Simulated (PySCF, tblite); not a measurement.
Isomers of C7H12F2. All values are computed: GFN2-xTB (tblite) harmonic vibrations without scaling, gas phase. Against measured fundamentals such values can be off by several per cent, at times by over 20. One conformer each.

Electronic energies: PBE0/pcSseg-1 single points on the GFN2-xTB geometries (PySCF, gas phase).

```tsv
SMILES	electronic energy, lowest = 0 (kcal/mol)
CC[C@@H](F)/C=C/[C@@H](C)F	24.8
CCC1C[C@@H](F)[C@H](F)C1	10.0
C[C@@H]1C[C@H](F)CC[C@H]1F	1.4
C[C@@]1(F)CCC[C@H](F)C1	0.0
```

**Question.** How do GFN2-xTB zero-point energies change the relative energies?

**Answer.** 
```csv
SMILES,ZPE (kcal/mol),of it from modes above 1550 cm⁻¹,electronic (kcal/mol),"with ZPE, lowest = 0 (kcal/mol)",lowest mode (cm⁻¹),rings
C[C@@]1(F)CCC[C@H](F)C1,112.2,51.4,0.0,0.0,125,1
C[C@@H]1C[C@H](F)CC[C@H]1F,112.4,51.2,1.4,1.6,93,1
CCC1C[C@@H](F)[C@H](F)C1,112.0,51.4,10.0,9.9,43,1
CC[C@@H](F)/C=C/[C@@H](C)F,109.3,54.2,24.8,21.9,32,0
```

The zero-point energies span 3.1 kcal/mol, from `CC[C@@H](F)/C=C/[C@@H](C)F` to `C[C@@H]1C[C@H](F)CC[C@H]1F`. The order is unchanged.

**Question.** And how do the electronic energies of GFN2-xTB itself compare?

**Answer.** `C[C@@]1(F)CCC[C@H](F)C1` 0.0; `C[C@@H]1C[C@H](F)CC[C@H]1F` 0.8; `CCC1C[C@@H](F)[C@H](F)C1` 5.2; `CC[C@@H](F)/C=C/[C@@H](C)F` 32.6 kcal/mol, lowest = 0. Against the energies above, taken from the same isomer `C[C@@]1(F)CCC[C@H](F)C1`, the largest difference is 7.8 kcal/mol.

**Question.** What do entropy and thermal enthalpy add at 298.15 K and 1 bar (rigid rotor, harmonic oscillator, one conformer each)?

**Answer.** 
| SMILES | point group | symmetry number | S (cal/(mol K)) | H − H(0) (kcal/mol) | ZPE + H − H(0) − TS (kcal/mol) |
| --- | --- | --- | --- | --- | --- |
| C[C@@]1(F)CCC[C@H](F)C1 | C1 | 1 | 90.5 | 6.14 | 91.3 |
| C[C@@H]1C[C@H](F)CC[C@H]1F | C1 | 1 | 91.1 | 6.15 | 91.4 |
| CCC1C[C@@H](F)[C@H](F)C1 | C1 | 1 | 95.5 | 6.41 | 90.0 |
| CC[C@@H](F)/C=C/[C@@H](C)F | C1 | 1 | 104.8 | 7.52 | 85.6 |

Wall times with 21 atoms in the input: PBE0/pcSseg-1 NMR shielding in PySCF (4 runs), 43 to 78 s each. They ran on one thread of various Arm Neoverse processors. Each time covers all that its run computed. The hosts were shared with other jobs.
